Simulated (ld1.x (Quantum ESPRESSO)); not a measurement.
## Logarithmic derivatives: Ac, PAW

| Quantity | Value |
| --- | --- |
| Element | Ac (Z = 89) |
| Generator | ld1.x (Quantum ESPRESSO) 7.5 |
| Type | PAW |
| Functional | LDA (PZ) |
| Relativity | scalar-relativistic |
| Frozen core | [Xe] 4f14 |
| Valence charge | 21 |
| Reference configuration | 5d10 6s2 6p6 6d1 7s2 7p0 |
| Partial waves | 6s (bound): rcut 2.35, rcutus 3.20 bohr; 7s (bound): rcut 2.35, rcutus 3.20 bohr; 6p (bound): rcut 2.95, rcutus 3.25 bohr; 7p (bound, empty): rcut 2.95, rcutus 3.25 bohr; 5d (bound): rcut 1.30, rcutus 1.60 bohr; 6d (bound): rcut 1.30, rcutus 1.60 bohr; 5f channel at 0.2 Ry: rcut 2.85, rcutus 3.55 bohr |
| Local potential | all-electron potential smoothed inside 3.35 bohr (lloc = -1) |
| Core correction | a·sin(br)/r model core inside 1.40 bohr |
| Augmentation charge | PSQ, inside the norm-conserving radii |

The phase is arctan(r·u′/u) with u = r·R(r), unwrapped; energies in Ry, scanned from -8 to 5 Ry. A pole is an energy at which the radial function vanishes at the test radius. The pseudo phase is shifted by a multiple of π to meet the all-electron one at the reference energy, and phase errors are pseudo minus all-electron; the curves can meet again beyond the range given. Levels narrower than the energy grid can be missing from the lists of poles.

**Question.** For each channel, where are the poles, and over which energies does the pseudopotential scatter like the atom?

**Answer.**

| channel | radius (bohr) | reference energy (Ry) | poles, all-electron | poles, pseudo | unbroken range about the reference energy with phases within 0.05 rad | phase error 1 Ry above the reference energy (rad) |
| --- | --- | --- | --- | --- | --- | --- |
| s | 3.83 | -0.30 | -2.98, 0.94 | -2.98, 0.93 | below 2.7 | -0.001 |
| p | 3.83 | -0.09 | -1.42, 2.03 | -1.42, 1.00 | below 0.2 | -0.239 |
| d | 3.83 | -0.17 | 0.31, 3.81 | 0.31, 4.10 | below 1.4 | +0.006 |
| f | 3.83 | 0.20 | 0.09, 2.45 | 0.09, 3.48 | 0.1 to 0.6 | +0.732 |

The ghost test of this file was not conclusive. Its overlap operator is not positive definite in a basis up to 400 Ry (lowest eigenvalue s -0.13, p -0.06), so the file is unfit for use: the generalised eigenproblem breaks down once the basis is large enough, and its test numbers describe a broken file.

Phases in the s channel:

```
E (Ry)  all-electron  pseudo
 -8.00         1.474   1.474
 -7.52         1.471   1.471
 -7.04         1.467   1.467
 -6.56         1.463   1.463
 -6.08         1.458   1.458
 -5.60         1.453   1.453
 -5.12         1.446   1.447
 -4.64         1.439   1.439
 -4.16         1.429   1.431
 -3.68         1.417   1.414
 -3.20         1.390   1.389
 -2.72        -1.740  -1.740
 -2.24        -1.772  -1.773
 -1.76        -1.814  -1.814
 -1.28        -1.888  -1.888
 -0.80        -2.079  -2.080
 -0.32        -3.164  -3.164
  0.16        -4.425  -4.426
  0.64        -4.648  -4.649
  1.12        -4.744  -4.745
  1.60        -4.817  -4.817
  2.08        -4.908  -4.905
  2.56        -5.108  -5.082
  3.04        -6.197  -5.873
  3.52        -7.462  -7.340
  4.00        -7.679  -7.629
  4.48        -7.761  -7.728
  4.96        -7.808  -7.779
```

Timing: the calculation behind this took 1.9 s of wall time on one thread (processor not recorded).
